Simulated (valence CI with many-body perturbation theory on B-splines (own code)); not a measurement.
## Bk²⁴⁺: fill in the table

Computed by relativistic CI+MBPT: five valence electrons over a frozen Dirac-Fock core [Xe] 4f14, a basis of 7 s, 7 p, 8 d, 6 f, 4 g, 1 h functions for each j, with the one-electron correlation potential Σ1 (screened to all orders), the two-electron term Σ2, the three-electron term Σ3, Breit, model QED; selected single and double excitations, second order for the rest (own B-spline code, finite nucleus).

No measured spectrum was set against this ion. As an estimate, terms of the open shell hold to 2 to 4 % of their energy, and close levels can change places. Only levels of the ground parity were solved; by the run's estimate the other parity begins above the list, which can be wrong where configurations are misplaced.

| Level | E (cm⁻¹) |
| --- | --- |
| (5d3/2^4 5d5/2) J=5/2 | 0.0 |
| (5d3/2^3 5d5/2^2) J=5/2 [a] | ? |
| (5d3/2^3 5d5/2^2) J=7/2 [a] | ? |
| (5d3/2^3 5d5/2^2) J=3/2 [a] | ? |
| (5d3/2^3 5d5/2^2) J=11/2 | 122150 |
| (5d3/2^3 5d5/2^2) J=9/2 | 129830 |
| (5d3/2^3 5d5/2^2) J=5/2 [b] | 135490 |
| (5d3/2^3 5d5/2^2) J=1/2 | 140980 |
| (5d3/2^3 5d5/2^2) J=7/2 [b] | 144440 |
| (5d3/2^3 5d5/2^2) J=3/2 [b] | 174930 |
| (5d3/2^2 5d5/2^3) J=5/2 [a] | 208640 |
| (5d3/2^2 5d5/2^3) J=7/2 [a] | 224780 |
| (5d3/2^2 5d5/2^3) J=11/2 | ? |
| (5d3/2^2 5d5/2^3) J=9/2 [a] | 231220 |
| (5d3/2^2 5d5/2^3) J=1/2 [a] | 236540 |
| (5d3/2^2 5d5/2^3) J=13/2 | ? |
| (5d3/2^2 5d5/2^3) J=3/2 [a] | 241690 |
| (5d3/2^2 5d5/2^3) J=5/2 [b] | 243270 |
| (5d3/2^2 5d5/2^3) J=9/2 [b] | 256060 |
| (5d3/2^2 5d5/2^3) J=7/2 [b] | ? |

Levels are named by their leading jj configuration (3d3/2^4 stands for four electrons in 3d with j = 3/2), which in mixed levels can hold well under half, so a name can repeat and another be missing. Letters in brackets count levels of one name in rising energy.

Problem. The levels stand in rising order. What does the calculation give for the missing energies?

Solution. (5d3/2^3 5d5/2^2) J=5/2 [a] 93125; (5d3/2^3 5d5/2^2) J=7/2 [a] 116450; (5d3/2^3 5d5/2^2) J=3/2 [a] 119140; (5d3/2^2 5d5/2^3) J=11/2 228690; (5d3/2^2 5d5/2^3) J=13/2 240880; (5d3/2^2 5d5/2^3) J=7/2 [b] 259090.

The run behind this took 4.3 min of wall time on one thread of AMD EPYC 9R45 (Zen 5). The host was shared with other jobs, which can slow a run.
